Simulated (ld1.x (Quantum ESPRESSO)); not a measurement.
**Building the TM potential for rubidium (PBE, fully relativistic).**

```
Element                 : Rb
Generator               : ld1.x (Quantum ESPRESSO) 7.5
Type                    : norm-conserving Troullier–Martins (Kleinman–Bylander form)
Functional              : PBE
Relativity              : fully relativistic
Frozen core             : [Ar] 3d10 4s2
Valence charge          : 7
Reference configuration : 4p6 4d0.5 5s0.5 5p0
Partial waves           : 4p (bound): rc 2.35 bohr; 4d (bound): rc 4.20 bohr; 5s (bound): rc 3.85 bohr
Local potential         : the s channel
Core correction         : none
```

Open shells are filled in proportion to 2j + 1 (rel_dist='average').

All-electron outer shells of the reference configuration (PBE, scalar-relativistic, ld1.x):

```csv
shell,level (eV),outermost node (bohr),outermost maximum (bohr)
3d,-104.74,–,0.39
4s,-32.65,0.62,1.25
4p,-16.72,0.64,1.42
5s,-2.64,1.78,4.22
5p,-1.10,2.19,6.21
4d,-0.39,0.70,6.70
```

Task: Does the generator finish with these settings?

Result: Yes, a potential is produced.

Task: Estimate the cutoffs (Ry, on a coarse ladder) from which the occupation-weighted sum of valence levels, in a spherical-Bessel basis at the reference potential, stays within 10 and 1 mRy of its value at 400 Ry.

Result: 15 Ry and 25 Ry.

Task: What does a ghost test show?

Result: No extra level below or beside the all-electron valence levels (p1/2, p3/2, d3/2, d5/2, s, f tested).

Task: Which valence shell sets the plane-wave cutoff?

Result: 4p: its level needs 15 Ry to come within 1 mRy, against 8 Ry for 4d.

Task: Tests: 4p6 4d0 5s1 5p0; 4p6 4d0 5s0 5p0; 4p6 4d0 5s0.5 5p0; 4p5 4d0 5s1 5p0; 4p6 4d0 5s0 5p1; 4p6 4d1 5s0 5p0. Which has the largest error in its energy relative to the reference configuration, and how large is it?

Result: 4p5 4d0 5s1 5p0, with -219 meV (all-electron minus pseudo) on +20.03 eV.

The calculation behind this needed 3.9 s of wall time on one thread (processor not recorded).
